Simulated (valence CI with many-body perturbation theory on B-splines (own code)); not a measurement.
Cm XC: E2, E3, M1, M2 decay

Method: relativistic CI+MBPT: five valence electrons over a frozen Dirac-Fock core [He], a basis of 11 s, 11 p, 10 d, 8 f, 5 g, 2 h functions for each j, with the one-electron correlation potential Σ1 (screened to all orders), the two-electron term Σ2, the three-electron term Σ3, Breit, model QED; selected single and double excitations, second order for the rest, scaled by the run's own slope (own B-spline code, finite nucleus).

No measured spectrum was set against this ion. As an estimate, large intervals hold to a few tenths of a per cent, small ones and those within an open d or f shell to about a per cent. Among the levels kept, up to 7600 cm⁻¹ of a level comes from second order outside the variational space, and about a tenth of that is noise between levels of different J, which matters for small intervals.

Lines 51 to 100 of 120 in falling wavelength, among levels below 26693 eV, chosen from the decays that carry over 1 % of a level's rate. Wavelengths and rates use the calculated energies. Electric multipoles are in the length gauge, E1 and E2 with the static RPA response of the core. Weak lines are less certain than strong ones. Lines between different terms over intervals too small for the method are left out, as are lines whose strength nearly cancels. The highest levels of a list are the least certain.

Levels are named by their leading jj configuration (3d3/2^4 stands for four electrons in 3d with j = 3/2), which in mixed levels can hold well under half, so a name can repeat and another be missing. Letters in brackets count levels of one name in rising energy.

| λ vac (nm) | Upper | Lower | Type | A (s⁻¹) | Branch % |
| --- | --- | --- | --- | --- | --- |
| 0.08327 | (2s^2 2p1/2 2p3/2 3p1/2) J=3/2 [b] | (2s^2 2p1/2 2p3/2^2) J=3/2 | M1 | 4.33e+11 | 2.3 |
| 0.08315 | (2s^2 2p3/2^2 3p1/2) J=1/2 | (2s^2 2p3/2^3) J=3/2 | E2 | 6.69e+12 | 33.3 |
| 0.08315 | (2s^2 2p3/2^2 3p1/2) J=1/2 | (2s^2 2p3/2^3) J=3/2 | M1 | 4.78e+11 | 2.4 |
| 0.07679 | (2s 2p1/2 2p3/2^2 3p3/2) J=9/2 | (2s 2p1/2 2p3/2^3) J=5/2 | E2 | 2.50e+12 | 3.5 |
| 0.07678 | (2s 2p1/2 2p3/2^2 3p3/2) J=7/2 [a] | (2s 2p1/2 2p3/2^3) J=3/2 [a] | E2 | 2.11e+12 | 1.5 |
| 0.07670 | (2s^2 2p1/2 2p3/2 3d5/2) J=7/2 [a] | (2s 2p1/2^2 2p3/2^2) J=5/2 | E2 | 1.25e+12 | 5.3 |
| 0.07659 | (2s^2 2p1/2 2p3/2 3p3/2) J=3/2 [b] | (2s^2 2p1/2 2p3/2^2) J=1/2 | E2 | 2.66e+12 | 8.9 |
| 0.07656 | (2s^2 2p1/2 2p3/2 3p3/2) J=5/2 [b] | (2s^2 2p1/2 2p3/2^2) J=1/2 | E2 | 2.75e+12 | 8.0 |
| 0.07655 | (2s 2p1/2^2 2p3/2 3p3/2) J=7/2 | (2s 2p1/2^2 2p3/2^2) J=5/2 | E2 | 3.50e+12 | 1.0 |
| 0.07650 | (2s 2p1/2^2 2p3/2 3p3/2) J=1/2 [b] | (2s 2p1/2^2 2p3/2^2) J=3/2 | E2 | 8.42e+12 | 3.0 |
| 0.07642 | (2s^2 2p1/2 2p3/2 3p3/2) J=5/2 [a] | (2s^2 2p1/2 2p3/2^2) J=5/2 | E2 | 1.09e+12 | 3.4 |
| 0.07642 | (2s^2 2p1/2^2 3p3/2) J=3/2 | (2s^2 2p1/2^2 2p3/2) J=3/2 | E2 | 6.89e+12 | 22.2 |
| 0.07640 | (2s^2 2p1/2 2p3/2 3p3/2) J=1/2 [a] | (2s^2 2p1/2 2p3/2^2) J=5/2 | E2 | 1.46e+12 | 4.3 |
| 0.07639 | (2s^2 2p3/2^2 3p3/2) J=7/2 | (2s^2 2p3/2^3) J=3/2 | E2 | 2.74e+12 | 6.0 |
| 0.07639 | (2s^2 2p3/2^2 3p3/2) J=5/2 | (2s^2 2p3/2^3) J=3/2 | E2 | 2.83e+12 | 6.0 |
| 0.07638 | (2s^2 2p3/2^2 3p3/2) J=1/2 | (2s^2 2p3/2^3) J=3/2 | E2 | 2.66e+12 | 5.6 |
| 0.07638 | (2s^2 2p1/2 2p3/2 3p3/2) J=3/2 [a] | (2s^2 2p1/2 2p3/2^2) J=5/2 | E2 | 3.67e+12 | 10.4 |
| 0.07636 | (2s^2 2p1/2 2p3/2 3p3/2) J=7/2 | (2s^2 2p1/2 2p3/2^2) J=5/2 | E2 | 4.94e+12 | 13.9 |
| 0.07633 | (2s^2 2p1/2 2p3/2 3p3/2) J=5/2 [a] | (2s^2 2p1/2 2p3/2^2) J=3/2 | E2 | 4.36e+12 | 13.7 |
| 0.07631 | (2s^2 2p1/2 2p3/2 3p3/2) J=1/2 [a] | (2s^2 2p1/2 2p3/2^2) J=3/2 | E2 | 4.14e+12 | 12.2 |
| 0.07628 | (2s^2 2p1/2 2p3/2 3p3/2) J=3/2 [a] | (2s^2 2p1/2 2p3/2^2) J=3/2 | E2 | 1.61e+12 | 4.6 |
| 0.07627 | (2s^2 2p1/2 2p3/2 3p3/2) J=7/2 | (2s^2 2p1/2 2p3/2^2) J=3/2 | E2 | 5.57e+11 | 1.6 |
| 0.07605 | (2s^2 2p3/2^2 3p3/2) J=3/2 [a] | (2s^2 2p3/2^3) J=3/2 | E2 | 8.95e+12 | 15.9 |
| 0.07599 | (2s^2 2p1/2 2p3/2 3p3/2) J=1/2 [b] | (2s^2 2p1/2 2p3/2^2) J=5/2 | E2 | 9.08e+12 | 19.6 |
| 0.07590 | (2s^2 2p1/2 2p3/2 3p3/2) J=1/2 [b] | (2s^2 2p1/2 2p3/2^2) J=3/2 | E2 | 4.74e+12 | 10.2 |
| 0.07586 | (2s^2 2p3/2^2 3p3/2) J=3/2 [b] | (2s^2 2p3/2^3) J=3/2 | E2 | 7.00e+11 | 1.5 |
| 0.07448 | (2s 2p1/2^2 2p3/2 3d5/2) J=9/2 | (2s 2p1/2^2 2p3/2^2) J=5/2 | M2 | 6.43e+11 | 52.6 |
| 0.07448 | (2s 2p1/2^2 2p3/2 3d5/2) J=9/2 | (2s 2p1/2^2 2p3/2^2) J=5/2 | E3 | 4.22e+10 | 3.4 |
| 0.07424 | (2s^2 2p1/2 2p3/2 3d5/2) J=7/2 [a] | (2s^2 2p1/2 2p3/2^2) J=3/2 | M2 | 4.13e+11 | 1.7 |
| 0.07423 | (2s^2 2p3/2^2 3d5/2) J=7/2 | (2s^2 2p3/2^3) J=3/2 | M2 | 1.10e+12 | 2.1 |
| 0.07422 | (2s^2 2p1/2 2p3/2 3d5/2) J=9/2 | (2s^2 2p1/2 2p3/2^2) J=5/2 | M2 | 6.44e+11 | 47.4 |
| 0.07422 | (2s^2 2p1/2 2p3/2 3d5/2) J=9/2 | (2s^2 2p1/2 2p3/2^2) J=5/2 | E3 | 4.30e+10 | 3.2 |
| 0.05882 | (2s 2p1/2 2p3/2^2 3p3/2) J=7/2 [a] | (2s 2p1/2^2 2p3/2^2) J=5/2 | E2 | 2.49e+12 | 1.7 |
| 0.05871 | (2s 2p1/2 2p3/2^2 3p3/2) J=9/2 | (2s 2p1/2^2 2p3/2^2) J=5/2 | E2 | 6.07e+12 | 8.5 |
| 0.05869 | (2s^2 2p1/2 2p3/2 3p3/2) J=5/2 [a] | (2s^2 2p1/2^2 2p3/2) J=3/2 | E2 | 1.45e+12 | 4.5 |
| 0.05869 | (2s^2 2p1/2 2p3/2 3p3/2) J=5/2 [a] | (2s^2 2p1/2^2 2p3/2) J=3/2 | M1 | 5.15e+11 | 1.6 |
| 0.05868 | (2s^2 2p1/2 2p3/2 3p3/2) J=1/2 [a] | (2s^2 2p1/2^2 2p3/2) J=3/2 | E2 | 3.23e+12 | 9.5 |
| 0.05866 | (2s^2 2p1/2 2p3/2 3p3/2) J=3/2 [a] | (2s^2 2p1/2^2 2p3/2) J=3/2 | E2 | 6.26e+12 | 17.7 |
| 0.05865 | (2s^2 2p1/2 2p3/2 3p3/2) J=7/2 | (2s^2 2p1/2^2 2p3/2) J=3/2 | E2 | 7.16e+12 | 20.2 |
| 0.05856 | (2s^2 2p1/2 2p3/2 3p3/2) J=3/2 [b] | (2s^2 2p1/2^2 2p3/2) J=3/2 | E2 | 7.04e+11 | 2.3 |
| 0.05856 | (2s^2 2p1/2 2p3/2 3p3/2) J=3/2 [b] | (2s^2 2p1/2^2 2p3/2) J=3/2 | M1 | 5.53e+11 | 1.8 |
| 0.05853 | (2s^2 2p1/2 2p3/2 3p3/2) J=5/2 [b] | (2s^2 2p1/2^2 2p3/2) J=3/2 | E2 | 5.62e+12 | 16.3 |
| 0.05846 | (2s^2 2p3/2^2 3p3/2) J=3/2 [a] | (2s^2 2p1/2 2p3/2^2) J=1/2 | E2 | 1.00e+12 | 1.8 |
| 0.05843 | (2s^2 2p1/2 2p3/2 3p3/2) J=1/2 [b] | (2s^2 2p1/2^2 2p3/2) J=3/2 | E2 | 3.20e+12 | 6.9 |
| 0.05843 | (2s^2 2p3/2^2 3p3/2) J=7/2 | (2s^2 2p1/2 2p3/2^2) J=5/2 | E2 | 3.25e+12 | 7.1 |
| 0.05843 | (2s^2 2p3/2^2 3p3/2) J=7/2 | (2s^2 2p1/2 2p3/2^2) J=5/2 | M1 | 4.82e+11 | 1.1 |
| 0.05843 | (2s^2 2p3/2^2 3p3/2) J=5/2 | (2s^2 2p1/2 2p3/2^2) J=5/2 | E2 | 5.70e+12 | 12.2 |
| 0.05843 | (2s^2 2p3/2^2 3p3/2) J=1/2 | (2s^2 2p1/2 2p3/2^2) J=5/2 | E2 | 8.33e+12 | 17.5 |
| 0.05838 | (2s^2 2p3/2^2 3p3/2) J=7/2 | (2s^2 2p1/2 2p3/2^2) J=3/2 | E2 | 5.81e+12 | 12.7 |
| 0.05838 | (2s^2 2p3/2^2 3p3/2) J=5/2 | (2s^2 2p1/2 2p3/2^2) J=3/2 | E2 | 3.18e+12 | 6.8 |

Timing: the run behind this took 2.6 min of wall time on one thread of Arm Neoverse V1. The host was shared with other jobs, which can slow a run.
